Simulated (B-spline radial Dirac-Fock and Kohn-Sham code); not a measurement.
## Photoelectron lines of Hs⁺ at 100 eV

System: hassium as Hs⁺, configuration [Rn] 5f14 6d5 7s2 (predicted ground configuration).

Calculated with a radial finite-basis atomic code, using a relativistic central-field model (Hartree-Slater potential of the initial state, Latter tail, multipole expansion of the photon field, Dirac-Fock thresholds). The asymmetry parameter β is from the dipole term alone. Kinetic energies are from the vacuum level. Open shells are spread statistically over j, without multiplet splitting.

```
  subshell  electrons  binding (eV)  kinetic (eV)  σ (kb)      β
O6 (5f5/2)          6         62.11         37.89    4630   0.67
O7 (5f7/2)          8         57.71         42.29    8140   0.46
P2 (6p1/2)          2         89.91         10.09    1680   1.84
P3 (6p3/2)          4         58.27         41.73     661   1.38
P4 (6d3/2)          2         18.94         81.06     277   1.48
P5 (6d5/2)          3         17.08         82.92     291   1.92
   Q1 (7s)          2         17.54         82.46    36.9  -0.71
```

Branching ratios of the spin-orbit partners (statistical value in brackets): 5f 1.76 (1.33), 6p 0.39 (2.00), 6d 1.05 (1.50).

At such low photon energies correlation between channels can change these cross sections by tens of per cent.
